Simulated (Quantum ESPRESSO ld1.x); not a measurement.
Input (ld1.x (Quantum ESPRESSO 7.5)):

```
 &input
    atom='Pa',
    iswitch=1,
    rel=2,
    dft='REVPBE',
    config='[Ar] 3d10 4s1',
    rel_dist='energy',
    verbosity='high',
    lsmall=.true.,
    prefix='ld1',
    max_out_wfc=37,
    file_charge='ld1.rho',
 /
```

Command: `OMP_NUM_THREADS=1 ld1.x < ld1.in > ld1.out`

It prints (banner and zero overlaps left out):

```
     Program LD1 v.7.5 starts

     --------------------------- All-electron run ----------------------------

     dirac relativistic calculation

     atomic number is 91.00
     dft =REVPBE   lsd =0 sic =0 latt =0  beta=0.20 tr2=1.0E-14
     Exchange-correlation= REVPBE
                           (   1   4   4   4   0   0   0)
     mesh =2141 r(mesh) = 100.39782 a.u. xmin = -8.00 dx = 0.00800
     1 Ry =  13.60569312 eV, c = 137.03599908

     n l j   nl                  e(Ry)          e(Ha)          e(eV)
     Spin orbit split results
     1 0 0.5 1S 1( 2.00)   -8577.248949708   -4288.624474854-116699.4170493
     2 0 0.5 2S 1( 2.00)   -1822.020696838    -911.010348419 -24789.8544649
     2 1 0.5 2P 1( 2.00)   -1767.598801288    -883.799400644 -24049.4068549
     2 1 1.5 2P 1( 4.00)   -1499.415372271    -749.707686136 -20400.5854190
     3 0 0.5 3S 1( 2.00)    -652.259451612    -326.129725806  -8874.4419352
     3 1 0.5 3P 1( 2.00)    -628.478384380    -314.239192190  -8550.8840323
     3 1 1.5 3P 1( 4.00)    -563.893892949    -281.946946474  -7672.1672614
     3 2 1.5 3D 1( 4.00)    -527.808627179    -263.904313589  -7181.2022091
     3 2 2.5 3D 1( 6.00)    -514.364319650    -257.182159825  -6998.2830866
     4 0 0.5 4S 1( 1.00)    -325.812702826    -162.906351413  -4432.9076502
     Averaged results
     1 0     1S 1( 2.00)   -8577.248949708   -4288.624474854-116699.4170493
     2 0     2S 1( 2.00)   -1822.020696838    -911.010348419 -24789.8544649
     2 1     2P 1( 6.00)   -1588.809848610    -794.404924305 -21616.8592310
     3 0     3S 1( 2.00)    -652.259451612    -326.129725806  -8874.4419352
     3 1     3P 1( 6.00)    -585.422056759    -292.711028380  -7965.0728517
     3 2     3D 1(10.00)    -519.742042662    -259.871021331  -7071.4507356
     4 0     4S 1( 1.00)    -325.812702826    -162.906351413  -4432.9076502

     final scf error:  1.9E-15 reached in  21 iterations

     Etot =  -47941.723473 Ry,  -23970.861736 Ha, -652280.377359 eV

     Ekin =   59656.142400 Ry,   29828.071200 Ha,  811663.166392 eV
     Encl = -114418.920472 Ry,  -57209.460236 Ha,-1556748.719412 eV
     Eh   =    7462.051094 Ry,    3731.025547 Ha,  101526.377253 eV
     Exc  =    -640.996494 Ry,    -320.498247 Ha,   -8721.201592 eV
```

Run on one thread of a shared host, so times are rough (Intel(R) Xeon(R) Processor @ 2.60GHz): 0.4 s of CPU time, 1.5 s wall, 21 iterations on 2141 mesh points.
